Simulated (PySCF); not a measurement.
# ZnMe(iPr): computed shieldings and shifts

ZnMe(iPr), C4H10Zn, point group C1.

Cartesian coordinates in Å; atom numbers follow the order of the lines, from 1:
```xyz
15

Zn   -0.332    0.001    1.108
C    -0.311    0.034    3.058
H    -0.790    0.947    3.451
H     0.718    0.005    3.451
H    -0.850   -0.830    3.480
C    -0.355   -0.030   -0.862
C     0.313   -1.282   -1.427
C     0.252    1.241   -1.453
H    -1.425   -0.059   -1.146
H    -0.165   -2.211   -1.075
H     1.380   -1.341   -1.151
H     0.275   -1.298   -2.533
H     0.213    1.234   -2.559
H    -0.270    2.153   -1.120
H     1.315    1.358   -1.179
```

GIAO calculations in PySCF 2.14.0 with density-fitted response routines on the PBE0-D3(BJ)/def2-SVP structure: isolated species, non-relativistic, equivalent atoms averaged; basis pcSseg-1 (pcSseg-2 on Zn).

**Question.** Give the isotropic shieldings (ppm) with B3LYP, PBE, PBE0.

**Answer.** 
| atoms | environment | B3LYP | PBE | PBE0 |
| --- | --- | --- | --- | --- |
| Zn1 | Zn bonded to 2 C | 1478 | 1435 | 1509 |
| C7/C8 | carbon bonded to C, 3 H | 156.0 | 157.1 | 162.2 |
| C6 | carbon bonded to 2 C, Zn, H | 156.8 | 155.3 | 166.0 |
| C2 | carbon bonded to Zn, 3 H | 191.9 | 191.4 | 197.7 |
| H10/H11/H12/H13/H14/H15 | hydrogen on a carbon bonded to C | 30.12 | 29.92 | 30.04 |
| H9 | hydrogen on a carbon bonded to 2 C, Zn | 30.73 | 30.32 | 30.69 |
| H3/H4/H5 | hydrogen on a carbon bonded to Zn | 31.82 | 31.58 | 31.74 |
| HOMO–LUMO gap (eV) | – | 6.59 | 5.20 | 7.09 |

**Question.** And the chemical shifts, against references computed in the same way?

**Answer.** 
```
                  atoms  nucleus, reference  B3LYP    PBE   PBE0
                  C7/C8            ¹³C, TMS   23.3   23.0   22.2
                     C6            ¹³C, TMS   22.4   24.7   18.4
                     C2            ¹³C, TMS  -12.6  -11.4  -13.3
H10/H11/H12/H13/H14/H15             ¹H, TMS   1.26   1.27   1.23
                     H9             ¹H, TMS   0.65   0.88   0.58
               H3/H4/H5             ¹H, TMS  -0.44  -0.38  -0.48
```

**Question.** Which part of the shielding of Zn1 depends on the functional?

**Answer.** Diamagnetic: B3LYP 2525, PBE 2525, PBE0 2525 ppm; paramagnetic: B3LYP -1047, PBE -1090, PBE0 -1016 ppm. The diamagnetic part, set mainly by inner electrons, hardly moves; the paramagnetic part goes with low-lying magnetically allowed excitations and carries the spread.

**Question.** What couplings does PBE/pcJ-1 (pcSseg-1 on Zn) (without the spin–dipole term) give?

**Answer.** ¹J(C2,H3) = 119.8, ¹J(C7,H10) = 119.1, ¹J(C6,H9) = 117.2, ¹J(C6,C7) = 27.9, ²J(C2,C6) = 17.5, ²J(H3,H4) = -12.4, ²J(H10,H11) = -12.3, ²J(C7,H9) = -3.9, ²J(C6,H10) = -2.3, ³J(H9,H10) = 8.2, ³J(C7,H13) = 7.1 Hz (averaged over equivalent pairs; isotopes ¹³C, ¹H).

Wall time of the runs with 15 atoms in the input: B3LYP/pcSseg-1 Zn:pcSseg-2 NMR shielding, 25 s; PBE0/pcSseg-1 Zn:pcSseg-2 NMR shielding, 33 s; PBE/pcSseg-1 Zn:pcSseg-2 NMR shielding, 36 s; PBE/pcJ-1 Zn:pcSseg-1 indirect spin-spin coupling, 39 s. They ran on one thread of Arm Neoverse V1. This isn't a like-for-like benchmark. The hosts were shared with other jobs, which can slow a run.
